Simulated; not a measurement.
Cost and result up the ladder for Cu(CO)F (CuCOF) (4 atoms). Charge 0, multiplicity 1. Geometry: B3LYP-D4/def2-TZVP.

```
atom   x (Å)   y (Å)   z (Å)
 Cu1   0.440   0.117   0.580
  C2  -0.628  -0.166  -0.827
  O3  -1.300  -0.344  -1.715
  F4   1.487   0.392   1.962
```

The program on 4 threads of Intel Xeon Platinum 8259CL on a shared host. Times are rough, and most runs start from the orbitals of an earlier one. ωB97M-V/def2-TZVP serves as the yardstick here, not as an exact answer. Differences are given only for rows in sets of like size (and for xTB, whose basis is part of the method), since another set adds its own error. Binding counts from free atoms at the same level (Cu doublet, C triplet, O triplet, F doublet; other spins of the atoms weren't run), without zero-point energy or a counterpoise term.

The 6-31G sets use Cartesian d functions. B3LYP takes the VWN-RPA correlation. Correlated methods freeze 12 core orbitals.

Correlated methods converge slowly with the basis.

```tsv
level	functions	wall time	binding energy per atom (eV)	difference from ωB97M-V/def2-TZVP (eV)
HF/6-31G	56	0.3 s	2.50	–
PBE-D4/def2-SVP	73	0.5 s	4.72	–
B3LYP-D4/6-31G	56	0.65 s	4.33	–
PBE0-D4/def2-SVP	73	0.75 s	4.31	–
PBE-D4/def2-TZVP	138	0.8 s	4.59	0.28
revPBE-D4/def2-TZVP	138	0.8 s	4.39	0.09
B3LYP-D4/def2-TZVP	138	1.1 s	4.24	-0.06
r2SCAN-D4/def2-TZVP	138	1.6 s	4.41	0.11
RPA@PBE/def2-TZVP	138	1.6 s	3.93	-0.38
r2SCAN0-D4/def2-TZVP (with forces)	138	2.2 s	4.10	-0.21
B97M-V/def2-TZVP	138	2.6 s	4.34	0.03
ωB97X-V/def2-TZVP	138	2.7 s	4.30	-0.01
ωB97M-V/def2-TZVP	138	3 s	4.30	0.00
CCSD(T)/def2-TZVPP	157	15 s	4.19	-0.12
```
